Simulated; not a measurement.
C10H11BOs (relaxed from a model of OsCp(C5H4BH2), whose bonding it doesn't keep), 23 atoms. Hardware: 2 threads of AMD EPYC 7R13 on a shared host and a share (18 GiB) of an NVIDIA H100 80GB HBM3.

In the def2 sets Os takes a core potential; there is no spin–orbit coupling. Correlated methods freeze 11 core orbitals; core or outer-core shells of Os are correlated, in sets that lack core-valence functions. Single mean-field runs in def2-TZVP are fitted with def2-universal-jkfit.

How many basis functions does each of these runs have, and roughly what does it cost? r2SCAN-D4/def2-SVP, charge 0 singlet, relaxation, 11 steps; r2SCAN-D4/def2-TZVP, charge -1 doublet at the geometry of the charge 0 singlet, energy, from earlier orbitals; r2SCAN-D4/def2-TZVP, charge 1 doublet at the geometry of the charge 0 singlet, energy, from earlier orbitals; PBE0-D4/def2-TZVP, charge 0 triplet, energy, from earlier orbitals; r2SCAN-D4/def2-SVP, charge 0 triplet, relaxation, 18 steps; PBE0-D4/def2-SVP, charge 0 triplet, energy with a search over starts; RPA@PBE/def2-TZVP, charge 0 triplet, energy, from earlier orbitals; PBE0-D4/def2-SVP, charge 0 singlet, energy, from earlier orbitals; B97M-V/def2-TZVP, charge -1 doublet at the geometry of the charge 0 singlet, energy, from earlier orbitals; PBE0-D4/def2-TZVP, charge 1 doublet at the geometry of the charge 0 singlet, energy; B97M-V/def2-TZVP, charge 1 doublet at the geometry of the charge 0 singlet, energy, from earlier orbitals; r2SCAN-D4/def2-TZVP, charge 0 triplet, energy, from earlier orbitals.

Other jobs shared the machine, so times can vary by a factor of up to 3.

```tsv
run	functions	fitting or Cholesky vectors	wall time	peak host memory (GiB)
PBE0-D4/def2-SVP, charge 0 singlet, energy, from earlier orbitals	241	2709	4.9 s	0.89
r2SCAN-D4/def2-TZVP, charge 0 triplet, energy, from earlier orbitals	447	1250	8 s	1.1
PBE0-D4/def2-TZVP, charge 0 triplet, energy, from earlier orbitals	447	1250	8.5 s	0.91
r2SCAN-D4/def2-TZVP, charge -1 doublet at the geometry of the charge 0 singlet, energy, from earlier orbitals	447	1250	8.5 s	1.1
RPA@PBE/def2-TZVP, charge 0 triplet, energy, from earlier orbitals	447	3118	13 s	2.7
r2SCAN-D4/def2-TZVP, charge 1 doublet at the geometry of the charge 0 singlet, energy, from earlier orbitals	447	1250	14 s	1.1
B97M-V/def2-TZVP, charge 1 doublet at the geometry of the charge 0 singlet, energy, from earlier orbitals	447	1250	15 s	1.4
PBE0-D4/def2-SVP, charge 0 triplet, energy with a search over starts	241	2709	25 s	0.94
PBE0-D4/def2-TZVP, charge 1 doublet at the geometry of the charge 0 singlet, energy	447	1250	26 s	0.99
B97M-V/def2-TZVP, charge -1 doublet at the geometry of the charge 0 singlet, energy, from earlier orbitals	447	1250	36 s	1.4
r2SCAN-D4/def2-SVP, charge 0 singlet, relaxation, 11 steps	241	2669	47 s	0.91
r2SCAN-D4/def2-SVP, charge 0 triplet, relaxation, 18 steps	241	2669	2.5 min	1.1
```
